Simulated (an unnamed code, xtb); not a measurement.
System: C₅H₁₂O, charge 0, multiplicity 1. SMILES: CCCCCO

Atoms: C1, C2, C3, C4, C5, O6, H7, H8, H9, H10, H11, H12, H13, H14, H15, H16, H17, H18. Bonds: C1-C2, C1-H7, C1-H8, C1-H9, C2-C3, C2-H10, C2-H11, C3-C4, C3-H12, C3-H13, C4-C5, C4-H14, C4-H15, C5-O6, C5-H16, C5-H17, O6-H18.

Optimised bond lengths (Å) and angles (degrees) at several levels: GFN-FF with xtb; GFN1-xTB with xtb; SVWN5/def2-TZVP with the unnamed code; PBE/def2-TZVP with the unnamed code; r2SCAN/def2-TZVP with the unnamed code.

```
coordinate  GFN-FF  GFN1-xTB  SVWN5/def2-TZVP  PBE/def2-TZVP  r2SCAN/def2-TZVP
----------  ------  --------  ---------------  -------------  ----------------
C1-C2        1.520     1.528            1.507          1.529             1.523
C1-H7        1.092     1.091            1.103          1.101             1.094
C1-H8        1.092     1.090            1.101          1.100             1.092
C2-C3        1.529     1.532            1.509          1.531             1.525
C2-H10       1.098     1.095            1.106          1.104             1.097
C3-H12       1.097     1.096            1.108          1.105             1.098
C4-C5        1.524     1.534            1.504          1.526             1.519
C4-H14       1.096     1.094            1.106          1.103             1.096
C2-C1-H7     111.2     110.5            111.1          111.2             111.0
C2-C1-H8     112.1     110.2            112.2          111.6             111.6
H7-C1-H8     107.5     108.5            107.6          107.6             107.8
H7-C1-H9     107.1     108.5            107.2          107.4             107.5
C1-C2-C3     112.8     111.5            112.8          113.2             112.8
```
